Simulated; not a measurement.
Consider the formal exchange of groups at the In–H bond: `C[Se][InH2]` + `Cl[C@H]1O[C@@H]1Cl` → `C[Se][InH][Cl]` + `ClC1CO1`.

Isolated molecules relaxed with PBE0-D4/def2-TZVP; ΔE leaves out vibrations. CCSD(T)/CBS is the MP2 limit (def2-TZVPP, def2-QZVPP) plus CCSD(T) − MP2 in def2-TZVPP, frozen cores. DFT in def2-TZVPP. B3LYP here is the variant with VWN-RPA as its local correlation; programs differ in this. HSE06 is defined as in plane-wave codes. Elements past krypton have def2 core potentials. For In, Se outer-core shells are correlated without core-valence functions, which leaves a few kJ/mol of doubt a bond. Scalar relativity is left out up to krypton. Each species was taken in one conformer, which may not be the lowest.

Task: Is it downhill or uphill in electronic energy at CCSD(T)/CBS, and by how much? (Best estimate.)

Result: The calculation gave: Downhill: ΔE = -189.4 kJ/mol.

Task: What do these levels give: BLYP-D4, B97M-V, HSE06-D4, PBE, B3LYP, r2SCAN0, BHLYP, HF/def2-SVP, MP2/def2-SVP, SCS-MP2/def2-TZVPP, HF/CBS(def2), CCSD/CBS(def2)? (An estimate is asked.)

Result: Computed: BLYP-D4 -176.4, B97M-V -179.3, HSE06-D4 -179.6, PBE -170.5, B3LYP -183.2, r2SCAN0 -186.3, BHLYP -192.6, HF/def2-SVP -210.6, MP2/def2-SVP -185.7, SCS-MP2/def2-TZVPP -186.7, HF/CBS(def2) -205.0, CCSD/CBS(def2) -193.0 kJ/mol.

Largest T1 diagnostic among the species: 0.013.

From BLYP to BHLYP (50 % exact exchange), in def2-TZVPP and without D4, ΔE moves by −15.6 kJ/mol. At CCSD(T), def2-SVP lies +7.5 kJ/mol from the extrapolated value and def2-TZVPP +7.0 kJ/mol. Leaving LDA and LC-ωPBE aside and taking each functional with its dispersion term where it has one, the values, not all of them listed here, spread over 26.1 kJ/mol, from BHLYP-D4 to revPBE-D4. LDA lies +11.8 kJ/mol from PBE without D4.

Wall-clock times of runs on species here (7 to 8 atoms): revPBE-D4/def2-TZVPP single point (4 runs), 1.1 to 9.1 s each; PBE-D4/def2-TZVPP single point (4 runs), 1.3 to 10 s each; BHLYP-D4/def2-TZVPP single point (4 runs), 1.4 to 14 s each; B97M-V/def2-TZVPP single point (4 runs), 4.5 to 33 s each; PBE0-D4/def2-TZVP relaxation (4 runs), 11 s to 6.5 min each; CCSD(T)/def2-TZVPP single point (4 runs), 25 s to 4 min each. They ran on 2 to 4 threads of AMD EPYC or Arm Neoverse V1 (where recorded). Some hosts were shared, so the times are rough. The program was a development build.
